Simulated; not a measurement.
Mulliken charges of C2H5ClZn (`C[CH](Cl)[ZnH]`) from ωB97M-V/def2-TZVPP (PBE0-D4/def2-TZVP geometry).

```json
{"atom": "C1", "x (Å)": "0.578", "y (Å)": "0.642", "z (Å)": "-0.808", "charge (e)": "-0.336"}
{"atom": "C2", "x (Å)": "-0.165", "y (Å)": "-0.504", "z (Å)": "-0.161", "charge (e)": "-0.125"}
{"atom": "Cl3", "x (Å)": "1.020", "y (Å)": "-1.813", "z (Å)": "0.302", "charge (e)": "-0.170"}
{"atom": "Zn4", "x (Å)": "-1.072", "y (Å)": "-0.204", "z (Å)": "1.554", "charge (e)": "0.261"}
{"atom": "H5", "x (Å)": "1.149", "y (Å)": "0.312", "z (Å)": "-1.682", "charge (e)": "0.115"}
{"atom": "H6", "x (Å)": "-0.140", "y (Å)": "1.399", "z (Å)": "-1.141", "charge (e)": "0.097"}
{"atom": "H7", "x (Å)": "1.274", "y (Å)": "1.122", "z (Å)": "-0.118", "charge (e)": "0.109"}
{"atom": "H8", "x (Å)": "-0.817", "y (Å)": "-0.987", "z (Å)": "-0.890", "charge (e)": "0.141"}
{"atom": "H9", "x (Å)": "-1.739", "y (Å)": "-0.013", "z (Å)": "2.926", "charge (e)": "-0.093"}
```

Q: By hand: the dipole of these point charges (1 e Å = 4.8032 D).

A: Σ q r = (-0.323, 0.258, -0.069) e Å, of length 0.419 e Å = 2.01 D.

Q: How does the dipole of the full density compare? (An estimate is asked.)

A: the program gave: (-0.245, 0.305, -0.170) e Å, 2.05 D; the point charges give 0.98 times that, at 18° from its direction.

Point charges leave out the atoms' own dipoles, such as those of lone pairs, and Mulliken's split depends on the basis, so the two needn't agree.

Wall-clock times of runs on this molecule (9 atoms): PBE0-D4/def2-TZVPP single point, 3.2 s; wB97M-V/def2-TZVPP single point, 12 s; PBE0-D4/def2-TZVP relaxation, 26 s. They ran on 4 threads of Arm Neoverse V1. The hosts were shared, and the program was a development build.
